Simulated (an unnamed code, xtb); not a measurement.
PBE against PBE0 for C2H9NSi (SMILES C[C@H](N)[SiH3]), multiplicity 1. Each level is taken at its own relaxed geometries (xtb for GFN2-xTB; the unnamed code for the rest; where no basis is named, def2-TZVP; DFT functionals carry a dispersion term only where D3 is named).

The structure compared is the lowest at PBE0 among those that both levels reach and that pass the checks made (modes over 15 cm⁻¹, clear bonding, no singlet with degenerate open orbitals and, where defined, T1 under 0.022 for singlets or 0.03 for open shells and <S²> within 0.1 of the pure value). Its geometry at PBE:

```xyz
13

C     -0.5172    -1.3523    -0.1408
C      0.2689    -0.1464     0.3949
N     -0.4192     0.6471     1.4283
Si     0.8043     1.0748    -0.9678
H     -1.4431    -1.0322    -0.6450
H     -0.8044    -2.0258     0.6840
H      0.0713    -1.9392    -0.8633
H      1.2076    -0.5126     0.8487
H     -0.6601     0.0573     2.2305
H     -1.3035     1.0089     1.0617
H     -0.4059     1.8193    -1.4490
H      1.8035     2.0557    -0.4472
H      1.3977     0.3457    -2.1352
```
Charge 0, spin multiplicity 1.

```
quantity                                                                                                                    GFN2-xTB    PBE   PBE0
--------------------------------------------------------------------------------------------------------------------------  --------  -----  -----
C[C@H](N)[SiH3] (C1) above C[C@H](N)[SiH3] (C1) [another conformation, C–C–N–H torsions 64/178° against 58/60°] (kcal/mol)       1.0    0.0      ?
C[C@H](N)[SiH3] (C1) above C[C@H](N)[SiH3] (C1) [another conformation, C–C–N–H torsions 56/176° against 58/60°] (kcal/mol)       1.3    0.2      ?
mean C–C bond (Å)                                                                                                              1.531  1.536      ?
mean C–H bond (Å)                                                                                                              1.091  1.103      ?
mean C–Si bond (Å)                                                                                                             1.913  1.907      ?
mean N–C bond (Å)                                                                                                              1.460  1.473      ?
mean N–H bond (Å)                                                                                                              1.016  1.024      ?
mean Si–H bond (Å)                                                                                                             1.464  1.498      ?
highest mode (cm⁻¹)                                                                                                             3398   3452   3583
harmonic zero-point energy (kcal/mol)                                                                                          65.72  65.16  67.30
```

### Question
Estimate the withheld PBE0 values from the levels shown.

### Answer

- C[C@H](N)[SiH3] (C1) above C[C@H](N)[SiH3] (C1) [another conformation, C–C–N–H torsions 64/178° against 58/60°] (kcal/mol), PBE0: 0.3
- C[C@H](N)[SiH3] (C1) above C[C@H](N)[SiH3] (C1) [another conformation, C–C–N–H torsions 56/176° against 58/60°] (kcal/mol), PBE0: 0.1
- mean C–C bond (Å), PBE0: 1.526
- mean C–H bond (Å), PBE0: 1.095
- mean C–Si bond (Å), PBE0: 1.893
- mean N–C bond (Å), PBE0: 1.461
- mean N–H bond (Å), PBE0: 1.014
- mean Si–H bond (Å), PBE0: 1.489

PBE − PBE0: C[C@H](N)[SiH3] (C1) above C[C@H](N)[SiH3] (C1) [another conformation, C–C–N–H torsions 64/178° against 58/60°] (kcal/mol) -0.3; C[C@H](N)[SiH3] (C1) above C[C@H](N)[SiH3] (C1) [another conformation, C–C–N–H torsions 56/176° against 58/60°] (kcal/mol) +0.1; mean C–C bond (Å) +0.010; mean C–H bond (Å) +0.007; mean C–Si bond (Å) +0.014; mean N–C bond (Å) +0.013; mean N–H bond (Å) +0.010; mean Si–H bond (Å) +0.009; highest mode (cm⁻¹) -131; harmonic zero-point energy (kcal/mol) -2.14.

Energy differences are electronic, without zero-point terms. The ab initio and DFT runs are restricted. Only some starts were tried; other isomers or loose complexes may lie lower. Modes are matched by rank, not by symmetry. 

PBE0 is itself an approximate functional, so these are differences between two approximations. Differences are taken before rounding.
Bonds are judged by distance (1.2 times the sum of covalent radii, 1.32 for bridging hydrogen, 1.5 where pieces are held stiffly; atoms across a flat four-ring of two O, N, S or halogen bridges, and doubly bridged s-block atoms, are not joined).
